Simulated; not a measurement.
Results of a calculation; reference values are marked as such.
Species: the dysprosium ion Dy4+. Configuration: [Xe] 4f8.

Level of theory: Dirac Kohn-Sham, BLYP, spin-unpolarised, spherical densities, point nucleus; open shells fill j = l - 1/2 first (a radial shooting solver on a logarithmic mesh with Libxc functionals).

Energy parts (hartree):
| part | energy |
|---|---|
| total | -12165.9461 |
| kinetic | 13349.3141 |
| electron-nucleus | -29881.1514 |
| Hartree | 4629.3385 |
| exchange-correlation | -263.4473 |

Orbitals (lengths in bohr, moments of r in powers of bohr; <r^-3> diverges for s and p1/2):
\begin{tabular}{lrrrr}
orbital & occ. & eigenvalue (hartree) & <r> & <r^-3> \\ \hline
1s1/2 & 2 & -1972.025 & 0.02111 & - \\
2s1/2 & 2 & -329.8643 & 0.08921 & - \\
2p1/2 & 2 & -313.7996 & 0.07437 & - \\
2p3/2 & 4 & -284.3842 & 0.08143 & 11000 \\
3s1/2 & 2 & -75.00639 & 0.2341 & - \\
3p1/2 & 2 & -68.00353 & 0.2238 & - \\
3p3/2 & 4 & -61.89729 & 0.2372 & 2366 \\
3d3/2 & 4 & -49.86433 & 0.2097 & 400.2 \\
3d5/2 & 6 & -48.53145 & 0.2138 & 352.8 \\
4s1/2 & 2 & -16.42917 & 0.5286 & - \\
4p1/2 & 2 & -13.66464 & 0.5387 & - \\
4p3/2 & 4 & -12.28766 & 0.5688 & 534.5 \\
4d3/2 & 4 & -7.73191 & 0.5989 & 77.48 \\
4d5/2 & 6 & -7.48062 & 0.6094 & 67.29 \\
5s1/2 & 2 & -3.48467 & 1.247 & - \\
5p1/2 & 2 & -2.68583 & 1.372 & - \\
5p3/2 & 4 & -2.47740 & 1.453 & 80.39 \\
4f5/2 & 6 & -2.02643 & 0.7587 & 10.49 \\
4f7/2 & 2 & -1.98925 & 0.7678 & 10.11 \\
\end{tabular}

The highest occupied level is 4f7/2 at -54.130 eV. The density falls to 0.001 e/bohr^3 at r = 3.05 bohr. Summed over all electrons, <r^2> = 31.21 bohr^2, which gives a Langevin (diamagnetic) susceptibility term of -24.7 x 10^-6 cm^3/mol.

Run time: the calculation behind this took 0.17 s on one thread (processor not recorded).
